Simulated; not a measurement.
Reaction (substitution at a C–Al bond): `N=[CH][AlH][NH2]` + `NBO` → `N=COBN` + `[NH2][AlH2]`

Computed with an electronic-structure code on PBE0-D4/def2-TZVP structures; ΔE is electronic, products minus reactants. CBS: MP2 limit from def2 TZ/QZ plus the TZ coupled-cluster correction, frozen cores. This one scheme is used for every species. DFT in def2-TZVPP. One conformer a species, not always the lowest.

CCSD(T)/CBS gives +1.9 kcal/mol.

Question: Another level gave -0.5 kcal/mol. Which?
A. LDA (SPW92)/def2-TZVPP
B. B97M-V/def2-TZVPP
C. SCS-MP2/def2-TZVPP
D. HF/def2-TZVPP

Answer: D. HF/def2-TZVPP -0.5, SCS-MP2/def2-TZVPP 1.4, LDA (SPW92) -5.7, B97M-V -3.1 kcal/mol.

Largest T1 diagnostic among the species: 0.014.

In def2-TZVPP, CCSD(T) changes the Hartree–Fock value by +1.7 kcal/mol (the triples alone add −0.3 kcal/mol) and MP2 changes it by +1.6 kcal/mol. At CCSD(T), def2-SVP lies −4.2 kcal/mol from the extrapolated value and def2-TZVPP −0.7 kcal/mol.

CCSD(T)/CBS has its own doubt, a few kJ/mol and more with outer-core shells, so smaller differences from it don't rank the levels.

Wall times of runs on species here (6 to 10 atoms): PBE0-D4/def2-TZVPP single point (4 runs), 1.5 to 3.4 s each; PBE0-D4/def2-TZVP vibrational analysis (4 runs), 46 s to 3 min each. They ran on 2 threads of Arm Neoverse V1 or Arm Neoverse V2 (where recorded). Some hosts were shared with other jobs. The program was a development build.
